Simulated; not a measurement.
Coupled-cluster diagnostics for Ni(tmeda)(SMe)2 (C8H22N2NiS2).

Geometry of the singlet (PBE-D4/def2-SVP):

```tsv
atom	x (Å)	y (Å)	z (Å)
Ni1	-0.140	0.276	0.427
N2	-0.761	0.131	-1.517
C3	-2.040	-0.606	-1.532
C4	-0.957	1.460	-2.130
C5	0.311	-0.607	-2.223
C6	0.850	-1.708	-1.331
N7	1.265	-1.140	-0.029
C8	2.577	-0.468	-0.113
C9	1.325	-2.201	0.997
H10	-2.411	-0.742	-2.576
H11	-2.777	-0.022	-0.947
H12	-1.923	-1.599	-1.059
H13	-1.281	1.363	-3.193
H14	-0.009	2.030	-2.087
H15	-1.721	1.995	-1.531
H16	1.114	0.117	-2.465
H17	-0.051	-1.020	-3.194
H18	1.692	-2.247	-1.827
H19	0.061	-2.461	-1.134
H20	3.380	-1.193	-0.390
H21	2.799	-0.028	0.879
H22	2.551	0.345	-0.861
H23	2.085	-2.971	0.726
H24	1.578	-1.718	1.963
H25	0.333	-2.682	1.089
S26	0.752	0.646	2.392
C27	-0.426	0.003	3.633
H28	-1.421	0.462	3.464
H29	-0.051	0.282	4.639
H30	-0.520	-1.103	3.589
S31	-1.848	1.537	0.964
C32	-1.180	3.207	1.288
H33	-0.377	3.139	2.049
H34	-2.006	3.839	1.672
H35	-0.775	3.683	0.369
```

Correlated methods freeze 25 core orbitals; core or outer-core shells of Ni are correlated, in sets that lack core-valence functions.

(1) Estimate the CCSD(T) correlation energy, the shares of MP2 and (T), T1 and the reference's ⟨S²⟩ for: charge 0, singlet, own geometry in def2-SVP; and the rough time on 2 threads of AMD EPYC 7R13 on a shared host and a share (18 GiB) of an NVIDIA H100 80GB HBM3.

Results:

(1) 
```json
{"state": "charge 0, singlet, own geometry", "basis": "def2-SVP", "correlation (eV)": "-66.682", "MP2 share (%)": "90.0", "(T) share (%)": "3.7", "T1": "0.033", "⟨S²⟩ (pure)": "0.00 (0.00)", "wall time": "40 s", "remarks": "restricted SCF unstable"}
```
Customary marks for T1 are 0.02 (closed shells), 0.045 (open shells) and about 0.05 (3d metals). T1 exceeds 0.02 in 1 of 1 rows and 0.045 in 0; the higher it lies, the less the single-reference result can be trusted.
